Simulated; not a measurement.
The input:
Input:
```yaml
crystal:
  periodic: [false, false, false]
  atoms:
    - {symbol: C, position_ang: [0.00333613, -0.16861170, -1.16204150]}
    - {symbol: C, position_ang: [-0.00051194, 0.02587429, 0.17832093]}
    - {symbol: N, position_ang: [-0.00381510, 0.19281948, 1.32887713]}
    - {symbol: H, position_ang: [0.93232340, -0.24906440, -1.69689616]}
    - {symbol: H, position_ang: [-0.92256280, -0.24424744, -1.70292033]}
basis:
  gaussian:
    orbitals: def2-QZVP.json
hamiltonian:
  xc: b3lyp
magnetization: {spin_polarized: true, initial_magnetization: 1}
```
The basis file holds def2-QZVP in the JSON format of the Basis Set Exchange.

Estimate the number of basis functions that B3LYP/def2-QZVP returns for this input.

231

What total energy does B3LYP/def2-QZVP give?

-132.1574 Eh

Give the <S^2> at the level B3LYP/def2-QZVP.

0.767
